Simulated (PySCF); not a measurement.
NICS in isomers of C6H9P.

Probes without a nucleus sit at each ring's centroid and 1 Å off its mean plane on both sides; NICS is minus the shielding there, NICSzz its component along the normal. Level: GIAO PBE0/pcSseg-1 (PySCF, non-relativistic, gas phase) on the PBE0-D3(BJ)/def2-SVP geometries, one conformer each. Atom numbers follow the mapped SMILES.

Question: Order these rings by mean NICS(1)zz, lowest (most negative) first (ppm).
A. ring C2–C3–C4–P5–C6 in `[CH3:1][c:2]1[cH:3][cH:4][pH:5][c:6]1[CH3:7]`
B. ring C3–P4–C5 in `[CH2:1]=[CH:2][C@@H:3]1[PH:4][C@H:5]1[CH:6]=[CH2:7]`
C. ring C2–C3–C4–P5–C7 in `[CH3:1][c:2]1[cH:3][cH:4][p:5]([CH3:6])[cH:7]1`

Answer: B (-22.6), C (-12.6), A (-11.4).

```
              SMILES                                                           ring  NICS(0)  NICS(1)  NICS(1)zz  HOMA  rms pucker (Å)  ring atoms with four or more neighbours
C=C[C@@H]1P[C@H]1C=C                3-membered ring with P; formal bonds all single    -38.6     -9.4      -22.6     –            0.00                                        2
         Cc1ccp(C)c1  5-membered ring with P; bonds drawn aromatic by RDKit's count     -5.3     -6.5      -12.6  0.13            0.05                                        0
        Cc1cc[pH]c1C  5-membered ring with P; bonds drawn aromatic by RDKit's count     -4.7     -6.1      -11.4  0.09            0.05                                        0
```

NICS(0) gives the same order. The isotropic NICS(1) gives the same order. HOMA uses Krygowski's 1993 parameters; it is left out where a ring has a four-coordinate atom, a triple bond, no multiple bond or a kind of bond without parameters. NICS(1) and NICS(1)zz are means over the two faces.

Run times: 3 timed runs behind this (PBE0/pcSseg-1 NMR shielding; inputs of 16 atoms) took 28 to 48 s of wall time each, on one thread of various Arm Neoverse and Intel Xeon processors. The hosts were shared with other jobs.
